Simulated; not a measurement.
`IB1BC1` + NH₃ → `NB1BC1` + HI at 298.15 K and 1 bar (ligand exchange at a B–I bond).

Gas-phase electronic energies from the program, PBE0-D4/def2-TZVP geometries. CCSD(T)/CBS is the MP2 limit (def2-TZVPP, def2-QZVPP) plus CCSD(T) − MP2 in def2-TZVPP, frozen cores. This one scheme is used for every species. Elements past krypton have def2 core potentials. For I outer-core shells are correlated without core-valence functions, which leaves a few kJ/mol of doubt a bond. One conformer a species, not always the lowest. Close contacts that the SMILES don't draw, and that count in the energies: H···B 1.43 Å in `IB1BC1`.

```tsv
species	CCSD(T)/CBS energy (Eh)	H − E (kJ/mol)	S (J/(mol·K))
`IB1BC1`	-386.83473	123.0	312.3
NH₃	-56.50880	100.5	192.4
`NB1BC1`	-145.31902	193.0	285.4
HI	-298.03592	22.7	206.5
```

H − E and S are ideal-gas, rigid-rotor, harmonic terms from PBE0-D4/def2-TZVP, for one conformer and one mirror image of each species. 1 Eh = 2625.50 kJ/mol, R = 8.31446 J/(mol·K).

Q: By hand: ΔE, ΔH, ΔS and ΔG.

A: ΔE = (-145.31902) + (-298.03592) − (-386.83473) − (-56.50880) = -0.01141 Eh = -30.0 kJ/mol. Δ(H − E) = 193.0 + 22.7 − 123.0 − 100.5 = -7.8, so ΔH = -37.8 kJ/mol. ΔS = 285.4 + 206.5 − 312.3 − 192.4 = -12.8 J/(mol·K). ΔG = -37.8 − 298.15 × (-12.8)/1000 = -34.0 kJ/mol.

Q: By hand: the equilibrium constant, and the temperature at which ΔG would vanish if ΔH and ΔS stayed fixed.

A: log₁₀ K = −ΔG/(RT ln 10) = 6.0. ΔG = 0 at ΔH/ΔS = 2953 K, far beyond where these terms or the molecules hold.

The number of gas molecules stays the same, so ΔS is small and ΔH decides. A doubt of 5 kJ/mol in ΔE shifts log₁₀ K by 0.9 here. Other conformers and mirror images would add mixing entropy, several J/(mol·K) or more a flexible species. These are equilibria of isolated gas molecules and say nothing of rates. Largest T1 diagnostic: 0.013 (customary marks: 0.02 for closed shells, 0.045 for open ones).

Wall-clock times of runs on species here (2 to 9 atoms): PBE0-D4/def2-TZVPP single point (4 runs), 0.35 to 2.7 s each; CCSD(T)/def2-QZVPP single point (2 runs), 2.6 to 10 s each; PBE0-D4/def2-TZVP relaxation (4 runs), 2 to 22 s each; MP2/def2-QZVPP single point (2 runs), 13 to 22 s each; CCSD(T)/def2-TZVPP single point (4 runs), 0.8 to 67 s each; PBE0-D4/def2-TZVP vibrational analysis (4 runs), 3.6 to 94 s each. They ran on 2 threads of various AMD EPYC and Arm Neoverse processors (where recorded). Some hosts were shared with other jobs. The program was a development build.
